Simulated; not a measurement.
Reactions of `C#C[NH][SnH3]`.

Computed with an electronic-structure code on PBE0-D4/def2-TZVP structures; ΔE is electronic, products minus reactants. CCSD(T)/CBS adds triple-zeta CCSD(T) − MP2 to the extrapolated MP2 energy (def2 sets, frozen cores). This one scheme is used for every species. DFT in def2-TZVPP. Elements past krypton have def2 core potentials. For Sn outer-core shells are correlated without core-valence functions, which leaves a few kJ/mol of doubt a bond. One conformer a species, not always the lowest.

| reaction | ωB97M-V (kJ/mol) | MP2/CBS(def2) (kJ/mol) | B2PLYP (kJ/mol) |
| --- | --- | --- | --- |
| `C#C[NH][SnH3]` + `N[SiH3]` → `[SiH3][NH][SnH3]` + `C#CN` | 2 | 2 | 4 |
| `C#C[NH][SnH3]` + `CBCl` → `ClB[CH2][SnH3]` + `C#CN` | 0 | -4 | 4 |
| `C#C[NH][SnH3]` + `N=CO` → `C#COC=N` + `[NH2][SnH3]` | 74 | 76 | 73 |
| `C#C[NH][SnH3]` + `BBC` → `C#CBBC` + `[NH2][SnH3]` | -94 | -101 | -97 |
| `C#C[NH][SnH3]` + `[SiH3]OCS` → `SC[O][SnH3]` + `C#CN[SiH3]` | 7 | 6 | 10 |
| `C#C[NH][SnH3]` + `BC(=C)C` → `B[C](=C)[SnH3]` + `C#CNC` | 61 | 63 | 62 |
| `C#C[NH][SnH3]` + CH₃NH₂ → `C[NH][SnH3]` + `C#CN` | 18 | 19 | 20 |
| `C#C[NH][SnH3]` + `CC(C)CN` → `C[CH](C)[SnH3]` + `C#CNCN` | 50 | 50 | 49 |
| `C#C[NH][SnH3]` + `[CH3][AlH][SiH2]C` → `C[SiH2][AlH][SnH3]` + `C#CNC` | 29 | 34 | 28 |
| `C#C[NH][SnH3]` + H₂ → `[SnH4]` + `C#CN` | -19 | 2 | -17 |

Give the CCSD(T)/CBS values in the same order. (Estimate.)

Computed: 1, -2, 72, -101, 6, 61, 18, 50, 27, -8 kJ/mol.

Largest T1 diagnostic: 0.015, for `C#COC=N`.

Wall-clock times of runs on species here (2 to 16 atoms): PBE0-D4/def2-TZVPP single point (26 runs), 0.05 to 7.5 s each; wB97M-V/def2-TZVPP single point (26 runs), 0.15 to 32 s each; PBE0-D4/def2-TZVP relaxation (26 runs), 0.15 s to 2 min each; PBE0-D4/def2-TZVP vibrational analysis (21 runs), 0.15 s to 7.4 min each. They ran on 2 to 4 threads of various AMD EPYC, Arm Neoverse and Intel Xeon processors (where recorded). Some hosts were shared with other jobs. The program was a development build.
